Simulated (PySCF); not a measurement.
# Telling isomers of C5H7F2N apart by NMR

[PySCF 2.14.0 with density-fitted response routines: coordinates at the GFN2-xTB level; GIAO PBE0/pcSseg-1 shieldings; non-relativistic; one conformer; isolated molecule; averaged over atoms made equivalent by symmetry, fast rotation or ring inversion]

Shifts are taken against calculated references (same method and geometry level): 1H (σref 31.72) and 13C (σref 186.93) vs TMS. Splittings of carbon signals by F and P are missing where no couplings were computed. Where no couplings were computed, multiplicities follow the n + 1 count of equivalent neighbours, and m marks all less simple cases (inequivalent or close neighbours, rings, F or P nearby). Shifts are as computed. Against solution values, carbons near 30 ppm lie about +3 ppm off and those near 130 ppm about +5 ppm. Of 1211 compounds with measured shifts, 218 miss one by over three times the rms of a fit or turn the order of signals round; such compounds aren't used in these exercises. OH and NH positions are gas-phase values without hydrogen bonding to other molecules.

(1) Tabulate the signals of `FCC1=C(F)CNC1`, `C=C/C(=N\C)C(F)F` and their relative energies.

(2) What is the quickest way to tell FCC1=C(F)CNC1 from C=C/C(=N\C)C(F)F?

Answers

(1) 
| SMILES | carbon types | δC | δH | E rel. (kcal/mol) |
| --- | --- | --- | --- | --- |
| FCC1=C(F)CNC1 | 2×C 3×CH2 | 170.7, 121.3, 77.7, 55.3, 55.1 | 5.40 (m, 2H), 4.05 (s, 2H), 3.85 (m, 2H), 1.10 (br s, 1H) | 0.0 |
| C=C/C(=N\C)C(F)F | 1×C 2×CH 1×CH2 1×CH3 | 168.2, 138.0, 126.4, 126.3, 38.9 | 6.78 (m, 1H), 6.47 (m, 1H), 6.34 (m, 1H), 6.32 (m, 1H), 3.69 (s, 3H) | 4.3 |

Energies are electronic energies at PBE0/pcSseg-1 on these geometries, without zero-point or thermal terms, each for the one conformer computed, which needn't be the lowest.

(2) Both give the same number of carbon signals, but DEPT or the intensities differ. The first has an allylic sp3 CH2 bonded to N at 55.3 ppm, the second an alkene CH at 126.4 ppm. Their most deshielded carbons lie at 170.7 and 168.2 ppm. In the proton spectra the most deshielded non-exchanging signals are 5.40 (m, 2H) and 6.78 (m, 1H).

Timing: of two timed runs behind this (PBE0/pcSseg-1 NMR shielding; inputs of 15 atoms), the shorter needed 18 s of wall time and the longer 21 s, on one thread of Arm Neoverse V1 (where recorded). Some hosts were shared, so the times are rough.
